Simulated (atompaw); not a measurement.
**Pseudopotential generation for Ta (Z = 73): PAW (atompaw), PBE, scalar-relativistic.**

```json
{
  "Element": "tantalum (Ta)",
  "Generator": "atompaw 4.2.0.5",
  "Type": "PAW",
  "Functional": "PBE",
  "Relativity": "scalar-relativistic",
  "Frozen core": "[Kr] 4d10",
  "Valence charge": "27",
  "Reference configuration": "4f13.5 5s2 5p6 5d3.5 6s2 6p0",
  "Partial waves": "5s (bound): rc 1.60 bohr; 6s (bound): rc 2.05 bohr; 5p (bound): rc 2.05 bohr; 6p (bound, empty): rc 2.05 bohr; 5d (bound): rc 2.05 bohr; 5d channel at 1.2 Ry: rc 1.80 bohr; 4f (bound): rc 1.30 bohr; 4f channel at 1.65 Ry: rc 1.30 bohr",
  "Local potential": "vpsmatchnc scheme with l = 4 at 0 Ry, radius 2.00 bohr",
  "Core correction": "smooth core density matched at 1.70 bohr",
  "Augmentation charge": "besselshape compensation charge, radius 1.65 bohr; PAW radius 2.05 bohr; waves and projectors: custom rrkj vanderbiltortho"
}
```

(1) Does the generator finish with these settings?

Results:

(1) No. atompaw 4.2.0.5 stopped with "atompaw: The overlap operator has at least one negative eigenvalue!": the overlap operator built from these waves and projectors is not positive definite.

The atompaw run behind this lasted 13 s of wall time on one thread (processor not recorded).
